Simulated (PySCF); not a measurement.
# TPSS on Np⁹¹⁺ (neptunium, charge +91)

Configuration: 1s2, closed-shell 1S. Computed with PySCF 2.14 in an even-tempered Gaussian basis (16 s from 340 bohr⁻², ratio 2.2; 7 p from 520 bohr⁻², ratio 2.4; 4 d from 1500 bohr⁻², ratio 2.4; 3 f from 2300 bohr⁻², ratio 2.4; 3 g from 3500 bohr⁻², ratio 2.4), with the spin-free X2C one-electron Hamiltonian (Gaussian nucleus).

* Total energy: -9880.80 hartree
* One-electron energy: -9957.32 hartree
* Hartree (Coulomb) energy: 157.43 hartree
* Exchange-correlation energy: -80.91 hartree
* ⟨S²⟩: 0.0000
* ⟨L²⟩: 0.000
* Sum of ⟨r⟩: 0.02483 bohr
* Sum of ⟨r²⟩: 0.0004461 bohr²

| shell | electrons | mean orbital energy (hartree) | rms radius, mean of both spins (bohr) |
| --- | --- | --- | --- |
| 1s | 2 | -4873.96552 | 0.0149 |

Densities and radii are taken from the X2C orbitals without a picture-change correction, which distorts them close to the nucleus.
